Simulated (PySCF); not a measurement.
A geometry optimisation, step by step.

C₈H₉N.
Bonds: C1–C2 (double), C2–C3, C3–C4 (double), C4–C5, C5–C6 (double), C5–C7, C7–N8, C7–C9 (double), C2–C9. Hydrogens: H10, H11 on C1; H12 on C3; H13 on C4; H14, H15 on C6; H16, H17 on N8; H18 on C9.

Method: PBE/def2-SV(P) geometry optimisation, gas phase in PySCF 2.14.0; density fitting, grid level 1; the optimiser is geomeTRIC in internal coordinates, started from a GFN2-xTB structure. The frame can shift and turn from step to step; on so coarse a grid that alone can change the energy by a few meV, and forces under 0.02 eV/Å are noise.

Step 0: E = -9910.6876 eV, largest atomic force 1.013 eV/Å
```
atom  x, y, z in Å  |  force x, y, z in eV/Å
C1      2.794   -0.937   -0.464    0.354  -0.100  -0.061
C2      1.584   -0.392   -0.227   -0.654   0.192   0.111
C3      1.452    0.991    0.178    0.536  -0.352  -0.120
C4      0.253    1.540    0.410   -0.580   0.070   0.051
C5     -0.987    0.808    0.256    0.603  -0.208  -0.045
C6     -2.166    1.433    0.432   -0.321   0.063   0.067
C7     -0.859   -0.601   -0.113   -0.858  -0.070  -0.054
N8     -2.012   -1.343   -0.294    0.162   0.398  -0.291
C9      0.362   -1.141   -0.340    0.689   0.006  -0.030
H10     3.697   -0.362   -0.364    0.830   0.569   0.107
H11     2.903   -1.965   -0.765    0.061  -0.972  -0.280
H12     2.358    1.569    0.288    0.647   0.466   0.089
H13     0.168    2.576    0.707   -0.028   0.763   0.222
H14    -2.196    2.474    0.704   -0.010   0.949   0.260
H15    -3.120    0.955    0.295   -0.868  -0.474  -0.175
H16    -1.872   -2.339   -0.356   -0.005  -0.662  -0.058
H17    -2.807   -1.078    0.264   -0.595   0.120   0.402
H18     0.440   -2.182   -0.622    0.034  -0.759  -0.194
```

Step 1: E = -9910.8666 eV, largest atomic force 0.153 eV/Å
```
atom  x, y, z in Å  |  force x, y, z in eV/Å
C1      2.858   -1.012   -0.415    0.110  -0.060  -0.025
C2      1.626   -0.461   -0.174    0.034   0.007  -0.006
C3      1.502    0.934    0.235    0.068   0.062   0.016
C4      0.285    1.494    0.468    0.011   0.106   0.035
C5     -0.965    0.759    0.306   -0.038  -0.015  -0.004
C6     -2.167    1.389    0.472   -0.114   0.073   0.031
C7     -0.848   -0.668   -0.061   -0.001   0.016   0.037
N8     -2.017   -1.398   -0.218   -0.066  -0.072  -0.007
C9      0.395   -1.216   -0.285   -0.031  -0.139  -0.058
H10     3.781   -0.416   -0.307   -0.021  -0.007   0.002
H11     2.965   -2.068   -0.723   -0.004   0.024   0.007
H12     2.424    1.531    0.349   -0.014  -0.017  -0.004
H13     0.207    2.553    0.771   -0.001  -0.025  -0.009
H14    -2.202    2.456    0.755   -0.004  -0.024  -0.002
H15    -3.138    0.893    0.305    0.031   0.005  -0.023
H16    -1.898   -2.412   -0.293   -0.001   0.031  -0.019
H17    -2.805   -1.138    0.383    0.033   0.016   0.010
H18     0.469   -2.282   -0.564    0.007   0.020   0.021
```

Step 2: E = -9910.8682 eV, largest atomic force 0.052 eV/Å
```
atom  x, y, z in Å  |  force x, y, z in eV/Å
C1      2.863   -1.016   -0.418    0.002   0.017   0.004
C2      1.629   -0.464   -0.175   -0.005  -0.014  -0.003
C3      1.504    0.932    0.239    0.020   0.018   0.003
C4      0.287    1.496    0.474   -0.012  -0.012   0.009
C5     -0.966    0.762    0.310    0.016   0.012  -0.008
C6     -2.172    1.389    0.468   -0.010   0.011   0.003
C7     -0.846   -0.667   -0.058   -0.011   0.010   0.008
N8     -2.021   -1.390   -0.213   -0.011  -0.049  -0.015
C9      0.396   -1.220   -0.287   -0.031   0.008  -0.004
H10     3.783   -0.417   -0.308    0.002  -0.003   0.001
H11     2.972   -2.069   -0.730   -0.006   0.005   0.001
H12     2.426    1.527    0.354    0.004  -0.001  -0.002
H13     0.211    2.554    0.778    0.004  -0.004   0.002
H14    -2.219    2.454    0.754    0.023  -0.002  -0.001
H15    -3.137    0.889    0.280    0.007  -0.004  -0.011
H16    -1.908   -2.404   -0.298    0.001   0.003  -0.013
H17    -2.798   -1.129    0.400    0.008  -0.001   0.017
H18     0.468   -2.287   -0.563   -0.001   0.006   0.009
```

Step 3: E = -9910.8684 eV, largest atomic force 0.094 eV/Å
```
atom  x, y, z in Å  |  force x, y, z in eV/Å
C1      2.861   -1.015   -0.421   -0.059   0.012   0.007
C2      1.626   -0.464   -0.176    0.015   0.003   0.001
C3      1.505    0.932    0.245   -0.072  -0.040  -0.011
C4      0.287    1.494    0.482    0.015  -0.050  -0.002
C5     -0.967    0.763    0.311   -0.015  -0.017  -0.017
C6     -2.171    1.400    0.462    0.040  -0.029  -0.019
C7     -0.852   -0.668   -0.057    0.085  -0.008  -0.011
N8     -2.023   -1.400   -0.211   -0.025   0.090   0.009
C9      0.391   -1.219   -0.288    0.029   0.069   0.020
H10     3.781   -0.418   -0.308    0.005   0.005   0.003
H11     2.968   -2.067   -0.736    0.001  -0.014  -0.005
H12     2.428    1.524    0.361    0.004   0.004   0.001
H13     0.212    2.551    0.788   -0.004   0.012   0.010
H14    -2.205    2.464    0.750   -0.002   0.012   0.000
H15    -3.138    0.912    0.258   -0.006  -0.025   0.005
H16    -1.903   -2.412   -0.308    0.011  -0.008  -0.002
H17    -2.793   -1.151    0.415   -0.025  -0.003   0.014
H18     0.463   -2.287   -0.560    0.002  -0.013  -0.003
```

Step 4: E = -9910.8692 eV, largest atomic force 0.025 eV/Å
```
atom  x, y, z in Å  |  force x, y, z in eV/Å
C1      2.860   -1.015   -0.421   -0.017   0.000   0.000
C2      1.627   -0.464   -0.175    0.006   0.006   0.000
C3      1.505    0.930    0.246   -0.021  -0.013  -0.004
C4      0.288    1.493    0.484   -0.002  -0.008   0.000
C5     -0.966    0.762    0.310    0.010  -0.012  -0.006
C6     -2.171    1.395    0.458    0.015   0.010  -0.005
C7     -0.849   -0.667   -0.057    0.015  -0.003  -0.001
N8     -2.024   -1.392   -0.209   -0.004   0.017  -0.005
C9      0.393   -1.219   -0.288    0.000   0.018   0.008
H10     3.782   -0.420   -0.309    0.001   0.003   0.002
H11     2.966   -2.067   -0.738    0.001  -0.006  -0.002
H12     2.428    1.523    0.363    0.002   0.001   0.003
H13     0.213    2.550    0.792    0.000   0.005   0.005
H14    -2.209    2.460    0.745   -0.008   0.005   0.002
H15    -3.136    0.902    0.256    0.003  -0.005   0.000
H16    -1.909   -2.404   -0.308    0.002  -0.006  -0.003
H17    -2.792   -1.140    0.419   -0.004  -0.006   0.008
H18     0.465   -2.287   -0.560    0.001  -0.006  -0.001
```

Step 5: E = -9910.8692 eV, largest atomic force 0.024 eV/Å
```
atom  x, y, z in Å  |  force x, y, z in eV/Å
C1      2.858   -1.018   -0.423    0.004   0.009   0.002
C2      1.627   -0.465   -0.175   -0.012  -0.002  -0.001
C3      1.505    0.928    0.250    0.022   0.010   0.001
C4      0.289    1.493    0.488    0.002  -0.017  -0.006
C5     -0.964    0.763    0.310    0.002   0.021   0.007
C6     -2.169    1.398    0.454   -0.021  -0.011  -0.006
C7     -0.849   -0.666   -0.057   -0.001   0.000   0.002
N8     -2.025   -1.389   -0.209   -0.006   0.006  -0.006
C9      0.392   -1.219   -0.288   -0.005  -0.002   0.002
H10     3.781   -0.423   -0.309    0.004  -0.004   0.000
H11     2.963   -2.069   -0.741   -0.001   0.002   0.000
H12     2.428    1.519    0.368    0.003   0.000   0.003
H13     0.215    2.549    0.798    0.002  -0.003   0.002
H14    -2.212    2.463    0.740    0.013  -0.002   0.001
H15    -3.132    0.902    0.247   -0.004   0.000  -0.001
H16    -1.909   -2.401   -0.312    0.000  -0.002  -0.001
H17    -2.790   -1.141    0.425    0.000  -0.004   0.003
H18     0.463   -2.286   -0.560   -0.001  -0.001  -0.001
```

**Question.** Summarise the path.

**Answer.** The energy falls by 0.1816 eV from step 0 to step 5; nine tenths of that is first reached at step 1. It falls at every step. The largest force goes from 1.013 to 0.024 eV/Å. Among the bonds C1–H11 changes most (a near tie, within 0.001 Å, with another), from 1.076 to 1.104 Å; the atoms move by 0.055 Å rms after alignment.

**Question.** Follow the three bonds and two angles with the largest change from start to end.

**Answer.** 
```json
{"step": "0", "E above end (eV)": "0.1816", "largest force (eV/Å)": "1.013", "C1–H11 (Å)": "1.076", "C1–H10 (Å)": "1.076", "C6–H14 (Å)": "1.077", "N8–C7–C9 (°)": "121.1", "H16–N8–H17 (°)": "113.8"}
{"step": "1", "E above end (eV)": "0.0027", "largest force (eV/Å)": "0.153", "C1–H11 (Å)": "1.105", "C1–H10 (Å)": "1.104", "C6–H14 (Å)": "1.104", "N8–C7–C9 (°)": "122.2", "H16–N8–H17 (°)": "112.6"}
{"step": "2", "E above end (eV)": "0.0010", "largest force (eV/Å)": "0.052", "C1–H11 (Å)": "1.104", "C1–H10 (Å)": "1.103", "C6–H14 (Å)": "1.104", "N8–C7–C9 (°)": "122.4", "H16–N8–H17 (°)": "112.7"}
{"step": "3", "E above end (eV)": "0.0009", "largest force (eV/Å)": "0.094", "C1–H11 (Å)": "1.103", "C1–H10 (Å)": "1.103", "C6–H14 (Å)": "1.103", "N8–C7–C9 (°)": "122.0", "H16–N8–H17 (°)": "112.8"}
{"step": "4", "E above end (eV)": "0.0001", "largest force (eV/Å)": "0.025", "C1–H11 (Å)": "1.104", "C1–H10 (Å)": "1.103", "C6–H14 (Å)": "1.103", "N8–C7–C9 (°)": "122.3", "H16–N8–H17 (°)": "112.8"}
{"step": "5", "E above end (eV)": "0.0000", "largest force (eV/Å)": "0.024", "C1–H11 (Å)": "1.104", "C1–H10 (Å)": "1.103", "C6–H14 (Å)": "1.103", "N8–C7–C9 (°)": "122.3", "H16–N8–H17 (°)": "112.7"}
```

What follows is the cost of the whole optimisation. Hardware: Arm Neoverse V1, one thread, no GPU, shared host. Cost: 79 s wall, 0.59 GiB resident at most.
